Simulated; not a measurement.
The numbers below are computed, except where a source is named.
Ionisation ladder of vanadium, from V I to V XXII. Each ion is in the ground configuration listed by NIST, and IE = E(next ion) - E(this ion). Level of theory: scalar-relativistic Kohn-Sham, LDA (Slater exchange, VWN5 correlation), spin-polarised, spherical densities, finite nucleus; open shells are filled with parallel spins first; Fermi nuclear charge, rms radius 3.6002 fm (a radial shooting solver on a logarithmic mesh with Libxc functionals).

| species | configuration | E (hartree) | IE, Delta-SCF (eV) | -e(HOMO) (eV) | HOMO | IE, NIST (eV) | kind | error (eV) |
|---|---|---|---|---|---|---|---|---|
| V I | [Ar] 3d3 4s2 | -947.13046 | 6.238 | 4.426 | 4s down | 6.746 | exp. | -0.508 |
| V II | [Ar] 3d4 | -946.90122 | 16.010 | 10.057 | 3d up | 14.63 | exp. | +1.376 |
| V III | [Ar] 3d3 | -946.31288 | 30.092 | 22.545 | 3d up | 29.311 | exp. | +0.781 |
| V IV | [Ar] 3d2 | -945.20700 | 46.863 | 38.081 | 3d up | 46.709 | exp. | +0.154 |
| V V | [Ar] 3d1 | -943.48482 | 65.807 | 56.005 | 3d up | 65.282 | exp. | +0.526 |
| V VI | [Ar] | -941.06644 | 128.38 | 117.42 | 3p | 128.13 | exp. | +0.3 |
| V VII | [Ne] 3s2 3p5 | -936.34848 | 150.79 | 139.50 | 3p down | 150.7 | semi-emp. | +0.1 |
| V VIII | [Ne] 3s2 3p4 | -930.80710 | 173.65 | 162.19 | 3p down | 173.6 | semi-emp. | +0.1 |
| V IX | [Ne] 3s2 3p3 | -924.42555 | 204.29 | 191.79 | 3p up | 206.0 | semi-emp. | -1.7 |
| V X | [Ne] 3s2 3p2 | -916.91791 | 229.70 | 216.94 | 3p up | 230.5 | semi-emp. | -0.8 |
| V XI | [Ne] 3s2 3p1 | -908.47653 | 255.41 | 242.56 | 3p up | 254.8 | semi-emp. | +0.6 |
| V XII | [Ne] 3s2 | -899.09056 | 308.20 | 296.14 | 3s | 308.5 | semi-emp. | -0.3 |
| V XIII | [Ne] 3s1 | -887.76425 | 337.38 | 325.33 | 3s up | 336.27 | semi-emp. | +1.1 |
| V XIV | [Ne] | -875.36582 | 897.87 | 858.31 | 2p | 896.0 | exp. | +1.9 |
| V XV | [He] 2s2 2p5 | -842.36985 | 978.07 | 937.91 | 2p down | 977 | semi-emp. | +0.9 |
| V XVI | [He] 2s2 2p4 | -806.42633 | 1058.6 | 1018.5 | 2p down | 1063 | semi-emp. | -4.3 |
| V XVII | [He] 2s2 2p3 | -767.52424 | 1170.8 | 1126.7 | 2p up | 1165 | semi-emp. | +5.6 |
| V XVIII | [He] 2s2 2p2 | -724.49930 | 1259.8 | 1215.2 | 2p up | 1259 | semi-emp. | +0.9 |
| V XIX | [He] 2s2 2p1 | -678.20315 | 1348.8 | 1304.6 | 2p up | 1354.2 | semi-emp. | -5.4 |
| V XX | [He] 2s2 | -628.63700 | 1480.8 | 1447.0 | 2s | 1486.7 | semi-emp. | -5.9 |
| V XXI | [He] 2s1 | -574.21877 | 1568.1 | 1534.3 | 2s up | 1569.7 | theory | -1.6 |
| V XXII | [He] | -516.59333 | 6834.7 | 6696.3 | 1s | 6851.3 | theory | -16.6 |

Reference values: NIST Atomic Spectra Database (exp. = measured, semi-emp. = semi-empirical, theory = theoretical value adopted there). Errors are taken from the NIST values before rounding. The ionisation energy per charge of the ion left behind rises most, in proportion, at V XXII ([He]), from 74.670 to 310.67 eV. Against the entries that are not theoretical the mean signed error is +0.2 % and the largest +9.4 %. Open shells are spherical and high-spin; term and fine-structure splittings are not resolved.

Timing: 23 timed runs behind this took 0.02 to 3.6 s of wall time each (median 0.09 s), on one thread (processor not recorded).
